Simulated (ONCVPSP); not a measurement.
**silicon (Si): ONCV pseudisation with PBE, non-relativistic reference atom.**

* Element: Si
* Generator: ONCVPSP 4.0.1
* Type: optimised norm-conserving Vanderbilt (ONCV)
* Functional: PBE
* Relativity: non-relativistic
* Frozen core: [Ne]
* Valence charge: 4
* Reference configuration: 3s1.75 3p2.25
* Partial waves: 3s: rc 1.30 bohr, ncon 4, nbas 7, qcut 4.2 1/bohr, 2 projectors, debl 1.5 Ha; 3p: rc 1.95 bohr, ncon 4, nbas 8, qcut 5 1/bohr, 2 projectors, debl 0.3 Ha; d scattering state at 0.45 Ha: rc 2.05 bohr, ncon 4, nbas 7, qcut 4 1/bohr, 3 projectors, debl 0.8 Ha
* Local potential: polynomial inside 1.10 bohr (lpopt 5, dvloc0 0 Ha)
* Core correction: Teter function, fcfact 5, rcfact 1.7

Question: Does the generator finish with these settings?

Answer: No. ONCVPSP 4.0.1 stopped with "optimize: ERROR ps0norm > uunorm, code will stop": the continuity conditions at rc already need more norm inside rc than the all-electron wave has, so norm conservation cannot be met. It happened in the s channel.

The ONCVPSP run behind this lasted 0.22 s of wall time on one thread (processor not recorded).
